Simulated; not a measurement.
All-electron atom: the seaborgium ion Sg+ in [Rn] 5f14 6d3.5 7s1.5 (fractional occupations, a model configuration). Method: scalar-relativistic Kohn-Sham, PBEsol, spin-unpolarised, spherical densities, finite nucleus; Fermi nuclear charge, rms radius 5.97 fm (estimated from 0.836 A^(1/3) + 0.57 fm); computed with a radial shooting solver on a logarithmic mesh with Libxc functionals.

Normalised radial functions P(r) = r R(r), r in bohr:

| r | 5p |
|---|---|
| 0.001036 | 0.0111 |
| 0.001206 | 0.0140 |
| 0.001416 | 0.0179 |
| 0.001648 | 0.0226 |
| 0.001934 | 0.0288 |
| 0.002251 | 0.0362 |
| 0.002642 | 0.0460 |
| 0.003076 | 0.0576 |
| 0.003609 | 0.0727 |
| 0.004235 | 0.0915 |
| 0.004931 | 0.1133 |
| 0.005786 | 0.1409 |
| 0.006736 | 0.1722 |
| 0.007905 | 0.2108 |
| 0.009203 | 0.2528 |
| 0.0108 | 0.3017 |
| 0.01257 | 0.3512 |
| 0.01475 | 0.4032 |
| 0.01718 | 0.4482 |
| 0.02016 | 0.4836 |
| 0.02346 | 0.4974 |
| 0.02754 | 0.4801 |
| 0.03231 | 0.4188 |
| 0.03762 | 0.3111 |
| 0.04415 | 0.1430 |
| 0.05139 | -0.0609 |
| 0.06031 | -0.2985 |
| 0.07021 | -0.5070 |
| 0.08239 | -0.6524 |
| 0.09592 | -0.6649 |
| 0.1126 | -0.5039 |
| 0.131 | -0.1860 |
| 0.1538 | 0.2593 |
| 0.1805 | 0.6888 |
| 0.2101 | 0.9320 |
| 0.2465 | 0.8829 |
| 0.287 | 0.5095 |
| 0.3368 | -0.1397 |
| 0.3921 | -0.8174 |
| 0.4601 | -1.3697 |
| 0.5357 | -1.5950 |
| 0.6286 | -1.4953 |
| 0.7318 | -1.1801 |
| 0.8588 | -0.7758 |
| 0.9997 | -0.4439 |
| 1.173 | -0.2072 |
| 1.377 | -0.0799 |
| 1.603 | -0.0265 |
| 1.881 | -0.0066 |
| 2.19 | -0.0014 |
| 2.57 | -0.0002 |
| 2.991 | 0.0000 |
| 3.51 | 0.0000 |
| 4.087 | 0.0000 |
| 4.796 | 0.0000 |
| 5.583 | 0.0000 |
| 6.552 | 0.0000 |
| 7.627 | 0.0000 |
| 8.951 | 0.0000 |

5p: eigenvalue -380.30 eV, 3 radial nodes at r = 0.0492, 0.140, 0.326 bohr, <r> = 0.579 bohr, 90 % of the charge inside 0.821 bohr.

The calculation behind this took 0.19 s of wall time on one thread (processor not recorded).
